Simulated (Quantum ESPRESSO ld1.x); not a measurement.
The run below uses ld1.x (Quantum ESPRESSO 7.5).

```
 &input
    zed=84.0,
    iswitch=1,
    rel=2,
    dft='BLYP',
    config='[Hg] 6p3 7s0 5f0',
    rel_dist='average',
    verbosity='high',
    lsmall=.true.,
    prefix='ld1',
    max_out_wfc=37,
    file_charge='ld1.rho',
 /
```

Command: `OMP_NUM_THREADS=1 ld1.x < ld1.in > ld1.out`

Output (excerpt):

```
     Program LD1 v.7.5 starts

     --------------------------- All-electron run ----------------------------

     dirac relativistic calculation

     atomic number is 84.00
     dft =BLYP   lsd =0 sic =0 latt =0  beta=0.20 tr2=1.0E-14
     Exchange-correlation= BLYP
                           (   1   3   1   3   0   0   0)
     mesh =2131 r(mesh) = 100.40211 a.u. xmin = -8.00 dx = 0.00800
     1 Ry =  13.60569312 eV, c = 137.03599908

     n l j   nl                  e(Ry)          e(Ha)          e(eV)
     Spin orbit split results
     1 0 0.5 1S 1( 2.00)   -6845.018007201   -3422.509003600 -93131.2144273
     2 0 0.5 2S 1( 2.00)   -1234.736099341    -617.368049671 -16799.4404555
     2 1 0.5 2P 1( 2.00)   -1186.727262160    -593.363631080 -16146.2469496
     2 1 1.5 2P 1( 4.00)   -1006.089225417    -503.044612709 -13688.5412554
     3 0 0.5 3S 1( 2.00)    -300.065895704    -150.032947852  -4082.6044936
     3 1 0.5 3P 1( 2.00)    -278.388395992    -139.194197996  -3787.6670849
     3 1 1.5 3P 1( 4.00)    -237.803997552    -118.901998776  -3235.4882141
     4 0 0.5 4S 1( 2.00)     -70.226896179     -35.113448089   -955.4855984
     4 1 0.5 4P 1( 2.00)     -60.766210491     -30.383105246   -826.7664122
     4 1 1.5 4P 1( 4.00)     -50.695103097     -25.347551548   -689.7420156
     3 2 1.5 3D 1( 4.00)    -202.475991494    -101.237995747  -2754.8262050
     3 2 2.5 3D 1( 6.00)    -193.908529085     -96.954264542  -2638.2599407
     5 0 0.5 5S 1( 2.00)     -13.203958512      -6.601979256   -179.6490075
     5 1 0.5 5P 1( 2.00)      -9.873607309      -4.936803654   -134.3372711
     5 1 1.5 5P 1( 4.00)      -7.873229107      -3.936614553   -107.1207391
     4 2 1.5 4D 1( 4.00)     -35.357774935     -17.678887467   -481.0670353
     4 2 2.5 4D 1( 6.00)     -33.479549193     -16.739774596   -455.5124722
     6 0 0.5 6S 1( 2.00)      -1.819861260      -0.909930630    -24.7604738
     5 2 1.5 5D 1( 4.00)      -3.190718078      -1.595359039    -43.4119310
     5 2 2.5 5D 1( 6.00)      -2.937016580      -1.468508290    -39.9601463
     4 3 2.5 4F 1( 6.00)     -13.529969831      -6.764984916   -184.0846175
     4 3 3.5 4F 1( 8.00)     -13.090583508      -6.545291754   -178.1064620
     6 1 0.5 6P 1( 1.00)      -1.095836677      -0.547918339    -14.9096175
     6 1 1.5 6P 1( 2.00)      -0.889805637      -0.444902819    -12.1064224
     7 0 0.5 7S 1( 0.00)      -0.384451202      -0.192225601     -5.2307251
     5 3 2.5 5F 1( 0.00)      -0.075946211      -0.037973105     -1.0333008
     5 3 3.5 5F 1( 0.00)      -0.075920300      -0.037960150     -1.0329483
     Averaged results
     1 0     1S 1( 2.00)   -6845.018007201   -3422.509003600 -93131.2144273
     2 0     2S 1( 2.00)   -1234.736099341    -617.368049671 -16799.4404555
     2 1     2P 1( 6.00)   -1066.301904331    -533.150952166 -14507.7764868
     3 0     3S 1( 2.00)    -300.065895704    -150.032947852  -4082.6044936
     3 1     3P 1( 6.00)    -251.332130365    -125.666065182  -3419.5478377
     4 0     4S 1( 2.00)     -70.226896179     -35.113448089   -955.4855984
     4 1     4P 1( 6.00)     -54.052138895     -27.026069447   -735.4168144
     3 2     3D 1(10.00)    -197.335514049     -98.667757024  -2684.8864464
     5 0     5S 1( 2.00)     -13.203958512      -6.601979256   -179.6490075
     5 1     5P 1( 6.00)      -8.540021841      -4.270010920   -116.1929164
     4 2     4D 1(10.00)     -34.230839489     -17.115419745   -465.7342974
     6 0     6S 1( 2.00)      -1.819861260      -0.909930630    -24.7604738
     5 2     5D 1(10.00)      -3.038497179      -1.519248590    -41.3408602
     4 3     4F 1(14.00)     -13.278891932      -6.639445966   -180.6685286
     6 1     6P 1( 3.00)      -0.958482651      -0.479241325    -13.0408208
     7 0     7S 1( 0.00)      -0.384451202      -0.192225601     -5.2307251
     5 3     5F 1( 0.00)      -0.075931405      -0.037965702     -1.0330994

     final scf error:  7.8E-15 reached in  29 iterations

     Etot =  -44497.082512 Ry,  -22248.541256 Ha, -605413.649525 eV

     Ekin =   52306.233852 Ry,   26153.116926 Ha,  711662.566208 eV
     Encl = -112987.732420 Ry,  -56493.866210 Ha,-1537276.413972 eV
     Eh   =   17000.406429 Ry,    8500.203214 Ha,  231302.312838 eV
     Exc  =    -815.990372 Ry,    -407.995186 Ha,  -11102.114599 eV
```

Run on one thread of a shared host, so times are rough (Intel(R) Xeon(R) Processor @ 2.60GHz): 0.62 s of CPU time, 1.7 s wall, 29 iterations on 2131 mesh points.
